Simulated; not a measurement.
Values are calculated unless marked as measured or tabulated.
Correlation energies from several functionals, in hartree. Species: Lu3+ [Xe] 4f14; O4+ [He] 2s2; Og [Rn] 5f14 6d10 7s2 7p6. Code: a radial shooting solver on a logarithmic mesh with Libxc functionals. Model: non-relativistic Kohn-Sham, PBE, spin-polarised, spherical densities, point nucleus. Every spin shell is full or empty, so the densities are truly spherical. Functionals are evaluated on that one density, not self-consistently.

functional     Lu3+        O4+       Og
PW92        -7.1118   -0.30772  -12.886
VWN5        -7.1417   -0.30914  -12.934
PZ          -7.1156   -0.30716  -12.908
Wigner      -3.7002   -0.20650  -6.4050
Chachiyo    -7.0321   -0.30179  -12.761
PBEsol      -4.6316   -0.12483  -8.7232
P86         -4.6448   -0.12123  -8.7845
TPSS        -4.1284   -0.10277  -7.8527
SCAN        -4.1788   -0.10284  -7.9069
B95         -5.1370   -0.13225  -9.8547
Tao-Mo      -4.0325  -0.079326  -7.7220

Timing: 3 timed runs behind this took 0.07 to 0.35 s of wall time each, on one thread (processor not recorded).
